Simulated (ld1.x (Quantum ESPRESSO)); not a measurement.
# Gd (Z = 64): ultrasoft pseudisation with PW91, scalar-relativistic reference atom.

ld1.x (Quantum ESPRESSO) 7.5 input, shortened:

```
&input
   title='Gd', zed=64., rel=1, dft='PW91', iswitch=3,
   config='[Xe] 4f7 5d1.5 6s1.5 6p0'
 /
 &inputp
   pseudotype=3, tm=.true., lloc=-1, rcloc=1.10,
   nlcc=.true., rcore=0.55,
   which_augfun='PSQ', rmatch_augfun=0.85
 /
8
5S  1  0   2.00   0.00  1.85  2.15  0.0
6S  2  0   1.50   0.00  1.85  2.15  0.0
5P  2  1   6.00   0.00  2.05  2.30  0.0
6P  3  1   0.00   0.00  2.05  2.30  0.0
5D  3  2   1.50   0.00  1.75  2.20  0.0
5D  3  2   0.00   2.35  1.75  2.20  0.0
4F  4  3   7.00   0.00  0.75  1.05  0.0
4F  4  3   0.00   0.30  0.75  1.05  0.0
 &test
   configts(1)='4f7 5s2 5p6 5d1.5 6s1.5 6p0'
 /
```

Task: Does the generator finish with these settings?

Result: No. ld1.x (Quantum ESPRESSO) 7.5 stopped with "chargeps: negative rho": the spherical valence density built from the smooth waves and the augmentation charge turned negative at some radius.

Time and hardware: the calculation behind this lasted 0.24 s of wall time on one thread (processor not recorded).
